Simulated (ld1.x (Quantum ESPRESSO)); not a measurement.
## Scattering properties, TM potential for astatine

astatine (At), norm-conserving Troullier–Martins (Kleinman–Bylander form), made with ld1.x (Quantum ESPRESSO) 7.5 (PBE, scalar-relativistic). Core [Xe] 4f14, reference 5d10 6s2 6p5. Waves: 6p (bound): rc 1.65 bohr; 5d (bound): rc 1.45 bohr; 5f channel at -0.1 Ry: rc 1.80 bohr; 6s (bound): rc 1.35 bohr. Local part: the s channel. Core correction: none.

The phase is arctan(r·u′/u) with u = r·R(r), unwrapped; energies in Ry, scanned from -5 to 5 Ry. A pole is an energy at which the radial function vanishes at the test radius. The pseudo phase is shifted by a multiple of π to meet the all-electron one at the reference energy, and phase errors are pseudo minus all-electron; the curves can meet again beyond the range given. Levels narrower than the energy grid can be missing from the lists of poles.

Question: For each channel, where are the poles, and over which energies does the pseudopotential scatter like the atom?

Answer:

```json
{"channel": "s", "radius (bohr)": "1.94", "reference energy (Ry)": "-1.42", "poles, all-electron": "2.56", "poles, pseudo": "0.57, 4.50", "unbroken range about the reference energy with phases within 0.05 rad": "below -0.1", "phase error 1 Ry above the reference energy (rad)": "-0.029"}
{"channel": "p", "radius (bohr)": "1.94", "reference energy (Ry)": "-0.49", "poles, all-electron": "none", "poles, pseudo": "none", "unbroken range about the reference energy with phases within 0.05 rad": "the whole range", "phase error 1 Ry above the reference energy (rad)": "-0.015"}
{"channel": "d", "radius (bohr)": "1.94", "reference energy (Ry)": "-2.91", "poles, all-electron": "-2.40", "poles, pseudo": "-2.39", "unbroken range about the reference energy with phases within 0.05 rad": "below 1.4", "phase error 1 Ry above the reference energy (rad)": "+0.004"}
{"channel": "f", "radius (bohr)": "1.94", "reference energy (Ry)": "-0.10", "poles, all-electron": "3.98", "poles, pseudo": "4.15", "unbroken range about the reference energy with phases within 0.05 rad": "the whole range", "phase error 1 Ry above the reference energy (rad)": "+0.003"}
```

Note: ghost state, extra bound levels that the all-electron valence spectrum of the same l lacks: p at -2401.6 eV. A true bound ghost makes a file unfit for plane-wave use.

Phases in the f channel:

```
E (Ry)  all-electron  pseudo
 -5.00         1.357   1.357
 -4.74         1.352   1.352
 -4.48         1.347   1.347
 -4.22         1.341   1.341
 -3.96         1.335   1.335
 -3.70         1.328   1.328
 -3.44         1.320   1.320
 -3.18         1.312   1.312
 -2.92         1.303   1.303
 -2.66         1.293   1.293
 -2.40         1.282   1.282
 -2.14         1.270   1.270
 -1.88         1.255   1.255
 -1.62         1.239   1.239
 -1.36         1.220   1.220
 -1.10         1.197   1.197
 -0.84         1.170   1.170
 -0.58         1.137   1.137
 -0.32         1.095   1.095
 -0.06         1.041   1.041
  0.20         0.969   0.969
  0.46         0.867   0.867
  0.72         0.716   0.718
  0.98         0.485   0.489
  1.24         0.135   0.146
  1.50        -0.306  -0.287
  1.76        -0.704  -0.683
  2.02        -0.982  -0.962
  2.28        -1.162  -1.144
  2.54        -1.283  -1.266
  2.80        -1.368  -1.352
  3.06        -1.431  -1.415
  3.32        -1.481  -1.465
  3.58        -1.521  -1.504
  3.84        -1.555  -1.537
  4.10        -1.584  -1.565
  4.36        -1.611  -1.590
  4.62        -1.635  -1.613
  4.88        -1.658  -1.634
```

The run behind this took 3.6 s of wall time on one thread (processor not recorded).
